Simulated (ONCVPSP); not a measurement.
## Pseudopotential generation for thallium (Tl): ONCV, PBEsol, scalar-relativistic.

The input file (ONCVPSP 4.0.1):

```
# ATOM AND REFERENCE CONFIGURATION
# atsym  z   nc   nv     iexc    psfile
  Tl 81.00   12    3  -116133      upf
#
#   n    l    f
    1    0    2.00
    2    0    2.00
    2    1    6.00
    3    0    2.00
    3    1    6.00
    3    2   10.00
    4    0    2.00
    4    1    6.00
    4    2   10.00
    4    3   14.00
    5    0    2.00
    5    1    6.00
    5    2   10.00
    6    0    1.00
    6    1    2.00
#
# PSEUDOPOTENTIAL AND OPTIMIZATION
# lmax
    2
#
#   l,   rc,      ep,       ncon, nbas, qcut
    0    1.35    0.00    4    9    4.60
    1    2.90    0.00    5   10    2.80
    2    1.35    0.00    4    8    7.20
#
# LOCAL POTENTIAL
# lloc, lpopt,  rc(5),   dvloc0
    0    5    1.35    0.00
#
# VANDERBILT-KLEINMAN-BYLANDER PROJECTORs
# l, nproj, debl
    0    0    1.40
    1    2    3.40
    2    2    3.20
#
# MODEL CORE CHARGE
# icmod, fcfact, rcfact
    2    0.40    1.05
#
# LOG DERIVATIVE ANALYSIS
# epsh1, epsh2, depsh
   -2.00    5.00    0.02
#
# OUTPUT GRID
# rlmax, drl
    6.00    0.01
#
# TEST CONFIGURATIONS
# ncnf
    4
# nvcnf
#   n    l    f
    3
    5    2   10.00
    6    0    2.00
    6    1    1.00
#
    3
    5    2   10.00
    6    0    2.00
    6    1    0.00
#
    3
    5    2   10.00
    6    0    1.00
    6    1    0.00
#
    3
    5    2   10.00
    6    0    1.00
    6    1    1.00
#
```

Command:

```bash
oncvpsp.x < Tl.dat > Tl.out
```

Resulting log (shortened: citation, most of the input echo, consistency checks and plot data are left out):

```
ONCVPSP  (Optimized Norm-Conservinng Vanderbilt PSeudopotential)
scalar-relativistic version 4.0.1

#   n    l    f        energy (Ha)
    1    0    2.00    -3.1461480E+03
    2    0    2.00    -5.6023091E+02
    2    1    6.00    -4.8182695E+02
    3    0    2.00    -1.3376992E+02
    3    1    6.00    -1.1121087E+02
    3    2   10.00    -8.7853684E+01
    4    0    2.00    -2.9898771E+01
    4    1    6.00    -2.2505241E+01
    4    2   10.00    -1.3847066E+01
    4    3   14.00    -4.2638862E+00
    5    0    2.00    -4.8876004E+00
    5    1    6.00    -2.8681314E+00
    5    2   10.00    -6.3644422E-01
    6    0    1.00    -3.9874414E-01
    6    1    2.00    -1.1739375E-01

Reference configufation results
  iterations    23
  all-electron total energy (Ha)   -2.02401953D+04

Begin loop to  construct optimized pseudo wave functions
and semi-local pseudopoentials for all angular momenta

Calculating optimized projector #   1

 for l=   0

    Fraction of norm inside rc  0.067998
    Optimizing pswf for qcut=   4.61 a_B^-1,  ecut=  10.61 Ha

optimize: ERROR ps0norm > uunorm, code will stop
```

The run stopped because the continuity conditions at rc already need more norm inside rc than the all-electron wave has, so norm conservation cannot be met.

The run took about 0.33 s on one core of a shared server CPU.
